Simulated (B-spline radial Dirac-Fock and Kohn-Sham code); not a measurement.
Level of theory: Dirac-Fock ΔSCF + Breit + QED; an atomic code on a B-spline grid. Free atoms and ions in their tabulated ground configurations, energies from the vacuum level.

Q: Order these levels by binding energy, lowest first.
A. Lu⁷⁺ 1s
B. Os³⁺ 1s
C. Yb⁺ 1s
D. Th²⁺ 1s
E. Ir³⁺ 1s
F. Rn⁴⁺ 1s

A: C (61335.4 eV), A (63432.2 eV), B (73911.6 eV), E (76152.4 eV), F (98445.3 eV), D (109660.1 eV).

Values without a named source are computed, but for edge energies of neutral atoms, which are taken from tables.
